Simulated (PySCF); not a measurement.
## Ionisation energy of Cm⁺ by level of theory

Cm⁺ [Rn] 5f7 7s2 (8S) → Cm²⁺ [Rn] 5f8 (7F), as a difference of total energies. Computed with PySCF 2.14 in cc-pVDZ-X2C, with the spin-free X2C one-electron Hamiltonian (Gaussian nucleus). Correlated levels: valence: [Xe] 4f14 5d10 frozen. The calculations carry no spin-orbit coupling.

| method | ionisation energy (eV) |
| --- | --- |
| UHF | 13.455 |
| MP2 (valence) | 12.931 |
| SCS-MP2 (valence) | 12.723 |
| CCSD (valence) | 13.095 |
| CCSD(T) (valence) | 13.119 |

How much does correlation contribute at CCSD(T) (valence)?

13.119 − (13.455) = -0.336 eV, measured against UHF.

A first-order spin-orbit estimate (lowest level to lowest level, LS coupling) adds -0.590 eV.

Errors of the correlated levels include the incompleteness of this basis and the frozen core.

For comparison: 12.4 ± 0.4 eV (semi-empirical (NIST evaluation); NIST Atomic Spectra Database, ionization energies).
